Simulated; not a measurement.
A nudged elastic band was laid between two geometries of CH8Si2 + ClH (13 atoms, charge 0, multiplicity 1).

All numbers below come from an electronic-structure code, RKS revPBE-D4/6-31G*.

```yaml
movable_images: 7
climbing_image: yes
spring: 5.0 eV/Å²
optimiser: quadratic models (default)
start_path: through a guess of the saddle point
force_threshold: 0.03 eV/Å
iteration_limit: 60
end_points: relaxed
```

Image 0:

```xyz
13
Properties=species:S:1:pos:R:3
Si -1.043 -0.380 -0.363
Si 0.673 -1.515 0.782
H -1.834 -1.414 -1.118
H -1.963 0.244 0.649
C -0.347 0.931 -1.550
H 1.092 1.281 1.881
Cl 0.778 2.544 1.930
H 1.480 -0.568 1.642
H 0.145 -2.580 1.699
H 1.649 -2.146 -0.170
H 0.194 1.713 -0.993
H -1.167 1.414 -2.110
H 0.345 0.476 -2.279
```

Image 8:

```xyz
13
Properties=species:S:1:pos:R:3
Si -1.547 0.871 -0.078
Si 1.530 -1.648 1.104
H -1.457 -0.498 0.522
H -2.958 1.123 -0.519
C -0.329 1.094 -1.496
H 1.464 -0.187 1.430
Cl -1.117 2.246 1.443
H 2.883 -2.184 1.465
H 0.474 -2.386 1.870
H 1.301 -1.838 -0.367
H -0.408 2.108 -1.923
H -0.543 0.362 -2.297
H 0.707 0.938 -1.153
```

(1) What changes between the two ends?

(2) Give the energies along the band, and the barrier.

(3) What is the geometry of the highest image?

(4) What are the harmonic wavenumbers there?

Answers

(1) Bonds broken: Si1–Si2, H6–Cl7. Bonds formed: Si1–Cl7, Si2–H6. CH8Si2 + ClH becomes CH5ClSi + H4Si.

(2) It converged. The highest image is number 3 of 0 to 8, 135.9 kJ/mol above the first end and 224.7 kJ/mol above the last; the last end lies 88.8 kJ/mol below the first. A vibrational analysis at the climbing image gives one clearly imaginary mode, 664i cm⁻¹: a first-order saddle point. The orbitals stay closed-shell, which can raise the energy where a bond breaks towards radicals; this wasn't checked here.

```tsv
image	path coordinate (Å)	energy (kJ/mol)	Si1–Si2 (Å)	H6–Cl7 (Å)	Si1–Cl7 (Å)
0	0.00	0.0	2.35	1.30	4.14
1	1.12	4.9	2.36	1.30	3.89
2	2.23	28.8	2.39	1.33	3.33
3	3.35	135.9	2.61	1.82	2.67
4	4.30	45.4	3.08	2.20	2.23
5	5.25	-44.8	3.54	2.40	2.11
6	6.20	-83.7	3.97	2.85	2.09
7	7.15	-88.1	4.18	3.30	2.09
8	8.10	-88.8	4.15	3.55	2.09
```

(3) 
```xyz
13
Properties=species:S:1:pos:R:3:forces:R:3
Si -0.838 0.206 -0.020 -0.01 0.01 -0.01
Si 0.850 -1.474 1.037 -0.01 -0.01 -0.01
H -1.219 -1.190 -0.496 0.01 -0.01 0.01
H -1.952 0.597 0.885 0.00 0.00 0.00
C -0.355 1.160 -1.567 0.01 -0.01 0.01
H 0.531 0.224 1.056 0.00 0.01 0.00
Cl 0.568 2.019 1.348 0.00 0.00 0.00
H 2.001 -1.246 1.968 0.00 0.01 0.00
H -0.187 -2.341 1.674 0.00 0.00 0.00
H 1.331 -2.012 -0.272 0.00 0.00 0.00
H -0.594 2.227 -1.439 0.00 0.00 0.00
H -0.871 0.744 -2.449 0.00 0.00 0.00
H 0.734 1.085 -1.723 0.00 0.00 0.00
```

(4) 664i, 81, 123, 164, 185, 206, 268, 386, 402, 500, 558, 627, 696, 761, 789, 817, 873, 897, 917, 947, 973, 1277, 1383, 1434, 1440, 2045, 2195, 2222, 2236, 2250, 2995, 3080, 3107 cm⁻¹.

Run time: 3.2 min on 2 threads of Intel(R) Xeon(R) Platinum 8488C (Sapphire Rapids), on a shared host, peak memory 0.16 GiB.
